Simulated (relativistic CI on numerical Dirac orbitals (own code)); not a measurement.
**U⁴⁺: 6p photoemission**

Computed with this model: Dirac-Coulomb-Breit CI, orbitals from a KLI potential per configuration, QED by a radiative potential, valence Slater integrals scaled by 0.8, multiplet model of photoemission in the sudden approximation; configurations [Rn] 5f2 → [Xe] 4f14 5d10 5f2 6s2 6p5; 300 K; Lorentzian 0.8 eV and Gaussian 0.5 eV FWHM. Energies are those of the free ion, without screening or charge transfer. The energies are binding energies and can lie tens of eV above those of solids. S is read from ⟨S²⟩ = S(S + 1).

free ion: ground-state S = 0.93, centroid 63.92 eV. Peaks (eV, height): 60.3 (100), 70.5 (47), 72.2 (35).

Strongest unbroadened transitions for free ion:

```
Energy (eV)  Relative strength
      59.07               44.8
      59.56               35.1
      60.16               11.5
      60.20              100.0
      60.45                2.1
      60.61               63.8
      60.62               10.6
      61.35                3.0
      61.51               16.6
      61.92                4.6
      62.49                2.4
      62.88                1.5
      62.90                4.1
      70.48               83.4
      71.55                3.8
      72.24               53.5
      72.61                7.2
      72.99                2.0
```
